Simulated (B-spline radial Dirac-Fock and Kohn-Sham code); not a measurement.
**Auger decay of the 3s hole in Rf**

System: the Rf atom, [Rn] 5f14 6d2 7s2 (predicted ground configuration).

Level of theory: a relativistic independent-particle model: LDA orbitals of the hole state, radiative multipoles to third order, Auger rates from the Coulomb interaction with a continuum orbital, Dirac-Fock energies; an atomic code on a B-spline grid. Kinetic energies are configuration averages from the vacuum level; the two-hole energies are estimated from single-hole states.

| transition | kinetic energy (eV) | width (meV) | share (%) |
| --- | --- | --- | --- |
| M1-M3N2 | 48.62 | 1050 | 4.9 |
| M1-M2O3 | 104.7 | 415 | 2.0 |
| M1-M2O5 | 261.9 | 306 | 1.4 |
| M1-M3N3 | 531.3 | 474 | 2.2 |
| M1-M4N1 | 534.3 | 568 | 2.7 |
| M1-M5N1 | 847.4 | 751 | 3.5 |
| M1-M3N5 | 949.1 | 575 | 2.7 |
| M1-M4N3 | 1231.0 | 272 | 1.3 |
| M1-M3N6 | 1390.5 | 4240 | 20.0 |
| M1-M3N7 | 1415.2 | 4950 | 23.3 |
| M1-M5N3 | 1544.5 | 284 | 1.3 |
| M1-M5N5 | 1964.2 | 299 | 1.4 |
| M1-M3O6 | 2121.3 | 438 | 2.1 |
| M1-M3O7 | 2124.6 | 493 | 2.3 |
| M1-M5N6 | 2405.2 | 277 | 1.3 |
| M1-M5N7 | 2431.0 | 382 | 1.8 |

Coster-Kronig rates are the weakest part of this model and often come out 1.5 to 2.5 times too large. The listed channels hold 74 % of the non-radiative rate. Summed by principal shells, of 21.2 eV in all: MMN 72.8 %, MMO 16.1 %, MNN 6.5 %, MNO 2.3 %, MMP 1.8 %, MNP 0.2 %.

Values without a named source are computed, but for edge energies of neutral atoms, which are taken from tables.
